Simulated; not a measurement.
Reaction (cleavage of the Si–Si bond): `O=C[SiH](F)[SiH3]` + `CC1N[SiH2]1` → `CC1[SiH2]N1[SiH3]` + `O=C[SiH2]F`

Computed with an electronic-structure code on PBE0-D4/def2-TZVP structures; ΔE is electronic, products minus reactants. CBS: MP2 limit from def2 TZ/QZ plus the TZ coupled-cluster correction, frozen cores. Functionals use def2-TZVPP. B3LYP here is the variant with VWN-RPA as its local correlation; programs differ in this. Each species was taken in one conformer, which may not be the lowest.

```tsv
level	ΔE (kJ/mol)	difference from CCSD(T)/CBS
PBE-D4	-45.3	25.2
r2SCAN-D4	-59.8	10.7
B3LYP-D4	-68.7	1.8
ωB97X-V	-66.2	4.3
B2PLYP	-72.0	-1.5
r2SCAN	-58.9	11.6
PBE0	-52.3	18.2
B3LYP	-64.5	6.0
HF/def2-TZVPP	-89.4	-18.9
MP2/def2-TZVPP	-82.3	-11.8
SCS-MP2/def2-TZVPP	-84.0	-13.5
CCSD(T)/def2-TZVPP	-71.3	-0.8
HF/def2-QZVPP	-91.1	-20.6
MP2/def2-QZVPP	-82.4	-11.9
SCS-MP2/def2-QZVPP	-84.1	-13.6
CCSD/CBS(def2)	-73.1	-2.6
CCSD(T)/CBS	-70.5	0
```

Largest T1 diagnostic among the species: 0.015.

In def2-TZVPP, CCSD(T) changes the Hartree–Fock value by +18.1 kJ/mol (the triples alone add +2.5 kJ/mol) and MP2 changes it by +7.1 kJ/mol. From PBE to PBE0 (25 % exact exchange), in def2-TZVPP and without D4, ΔE moves by −9.7 kJ/mol.

CCSD(T)/CBS has its own doubt, a few kJ/mol and more with outer-core shells, so smaller differences from it don't rank the levels.

Wall times of runs on species here (7 to 14 atoms): PBE-D4/def2-TZVPP single point (4 runs), 1.6 to 3.9 s each; B3LYP-D4/def2-TZVPP single point (4 runs), 2.4 to 6.5 s each; MP2/def2-QZVPP single point (4 runs), 12 to 32 s each; CCSD(T)/def2-TZVPP single point (4 runs), 33 s to 11 min each. They ran on 2 to 4 threads of various AMD EPYC, Arm Neoverse and Intel Xeon processors. The hosts were shared, and the program was a development build.
